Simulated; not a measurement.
Reactions of `CNC[SeH]`.

Program: an electronic-structure code. Geometries: PBE0-D4/def2-TZVP. ΔE: electronic, gas phase. CCSD(T)/CBS is the MP2 limit (def2-TZVPP, def2-QZVPP) plus CCSD(T) − MP2 in def2-TZVPP, frozen cores. This one scheme is used for every species. For Se outer-core shells are correlated without core-valence functions, which leaves a few kJ/mol of doubt a bond. Scalar relativity is left out up to krypton. One conformer a species, not always the lowest. Close contacts that the SMILES don't draw, and that count in the energies: Se···B 2.25 Å in `B[SiH](F)[SeH]`.

Order these by ΔE at CCSD(T)/CBS, lowest first. (Best estimate.)
A. `CNC[SeH]` + `O[SiH2]F` → `F[SiH2]OC[SeH]` + CH₃NH₂
B. `CNC[SeH]` + `B1CO1` → `[SeH]C1BO1` + dimethylamine
C. `CNC[SeH]` + `[SiH3]Cl` → `Cl[SiH2][SeH]` + dimethylamine
D. `CNC[SeH]` + `N=CO` → `N=COC[SeH]` + CH₃NH₂
E. `CNC[SeH]` + `FC1C=N1` → `FC1([SeH])C=N1` + dimethylamine
F. `CNC[SeH]` + `B[SiH2]F` → `B[SiH](F)[SeH]` + dimethylamine

F (-128.4 kJ/mol), C (-103.6 kJ/mol), B (-5.8 kJ/mol), E (+8.9 kJ/mol), A (+25.2 kJ/mol), D (+35.9 kJ/mol).

Largest T1 diagnostic: 0.016, for `B1CO1`.

Wall times of runs on species here (5 to 11 atoms): PBE0-D4/def2-TZVPP single point (15 runs), 0.85 to 3.4 s each on 2 to 4 threads; CCSD(T)/def2-QZVPP single point (2 runs), 24 s to 9.2 min each on 2 threads. They ran on various Arm Neoverse and Intel Xeon processors (where recorded). Some hosts were shared with other jobs. The program was a development build.
